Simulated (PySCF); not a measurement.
Br$_{3}$Pb (SMILES [Br][Pb-]([Br])[Br]), charge -1, singlet, at a GFN2-xTB geometry (such geometries of metal compounds can be far from the true shape) (core potentials on Pb), with bond 3-1 at 2.0 times its length.

Here is a job for PySCF.
```python
from pyscf import gto, scf, dft

mol = gto.M(
    atom='''
Pb    0.003814   -0.000152    0.643757
Br    0.600577   -2.355200   -0.506874
Br    3.466136    3.401120   -1.669036
Br   -2.344487    0.655071   -0.488718
''',
    basis='def2-tzvp',
    ecp={'Pb': 'def2-tzvp'},
    charge=-1,
    spin=0,
    verbose=4,
)

mf = dft.RKS(mol)
mf.xc = 'lda,vwn'
mf = mf.density_fit(auxbasis='def2-universal-jkfit')
mf.kernel()
mf.analyze()
```

Problem. What does this run give for the nuclear repulsion energy, total energy, HOMO-LUMO gap, HOMO energy, number of basis functions?

Solution. 
```
Item                                Result
-------------------------  ---------------
nuclear repulsion energy       731.2812 Eh
total energy               -7904.679071 Ha
HOMO-LUMO gap                      0.13 eV
HOMO energy                       -1.17 eV
number of basis functions              194
```

Problem. Roughly what does it cost on one core?

Solution. roughly 40 core-seconds.
